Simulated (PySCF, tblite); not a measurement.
Isomers of C5H10FNSi2. Computed values, GFN2-xTB/tblite, gas phase, harmonic and unscaled. Errors from tens to a few hundred cm⁻¹ against measured bands are possible. Modes of hydrogen on silicon can be 10 to 20 % off. One conformer each.

Electronic energies: PBE0/pcSseg-1 single points on the GFN2-xTB geometries (PySCF, gas phase).

```tsv
SMILES	electronic energy, lowest = 0 (kJ/mol)
C=C[C@@H]([SiH2]C#N)[C@H](F)[SiH3]	333.3
C[SiH2][C@@H]([SiH3])/C(C#N)=C\F	292.7
N#C[C@@]1(F)CCC[SiH2][SiH2]1	247.0
C#C[Si@@H](N[SiH3])C1(F)CC1	334.5
CC[Si@@]1(F)C[SiH2][C@H]1C#N	0.0
CC#C/C=C/N([SiH3])[SiH2]F	171.8
```

**Question.** How do GFN2-xTB zero-point energies change the relative energies?

**Answer.** 
```
                            SMILES  ZPE (kJ/mol)  of it from modes above 1550 cm⁻¹  electronic (kJ/mol)  with ZPE, lowest = 0 (kJ/mol)  lowest mode (cm⁻¹)  rings
      CC[Si@@]1(F)C[SiH2][C@H]1C#N         358.7                             185.6                  0.0                            0.0                  25      1
         CC#C/C=C/N([SiH3])[SiH2]F         335.4                             183.1                171.8                          148.6                  20      0
      N#C[C@@]1(F)CCC[SiH2][SiH2]1         350.8                             174.0                247.0                          239.1                  50      1
  C[SiH2][C@@H]([SiH3])/C(C#N)=C\F         333.3                             182.2                292.7                          267.2                  19      0
C=C[C@@H]([SiH2]C#N)[C@H](F)[SiH3]         333.7                             183.1                333.3                          308.4                  32      0
       C#C[Si@@H](N[SiH3])C1(F)CC1         339.7                             181.9                334.5                          315.5                  11      1
```

The zero-point energies span 25.4 kJ/mol, from `C[SiH2][C@@H]([SiH3])/C(C#N)=C\F` to `CC[Si@@]1(F)C[SiH2][C@H]1C#N`. The order is unchanged.

**Question.** And how do the electronic energies of GFN2-xTB itself compare?

**Answer.** `CC[Si@@]1(F)C[SiH2][C@H]1C#N` 154.5; `CC#C/C=C/N([SiH3])[SiH2]F` 0.0; `N#C[C@@]1(F)CCC[SiH2][SiH2]1` 268.4; `C[SiH2][C@@H]([SiH3])/C(C#N)=C\F` 316.4; `C=C[C@@H]([SiH2]C#N)[C@H](F)[SiH3]` 364.8; `C#C[Si@@H](N[SiH3])C1(F)CC1` 279.8 kJ/mol, lowest = 0. Against the energies above, taken from the same isomer `CC[Si@@]1(F)C[SiH2][C@H]1C#N`, the largest difference is 326.3 kJ/mol.

**Question.** What do entropy and thermal enthalpy add at 298.15 K and 1 bar (rigid rotor, harmonic oscillator, one conformer each)?

**Answer.** 
```csv
SMILES,point group,symmetry number,S (J/(mol K)),H − H(0) (kJ/mol),ZPE + H − H(0) − TS (kJ/mol)
CC[Si@@]1(F)C[SiH2][C@H]1C#N,C1,1,459.1,34.49,256.3
N#C[C@@]1(F)CCC[SiH2][SiH2]1,C1,1,428.6,31.92,254.9
C=C[C@@H]([SiH2]C#N)[C@H](F)[SiH3],C1,1,481.1,36.72,227.0
```

Not tabulated: `CC#C/C=C/N([SiH3])[SiH2]F` (lowest mode only 20 cm⁻¹); `C[SiH2][C@@H]([SiH3])/C(C#N)=C\F` (lowest mode only 19 cm⁻¹); `C#C[Si@@H](N[SiH3])C1(F)CC1` (lowest mode only 11 cm⁻¹).

Wall times with 19 atoms in the input: PBE0/pcSseg-1 NMR shielding in PySCF (6 runs), 28 s to 2.2 min each. They ran on one thread of various AMD EPYC, Arm Neoverse and Intel Xeon processors. The times give a sense of scale. The hosts were shared, so the times are rough.
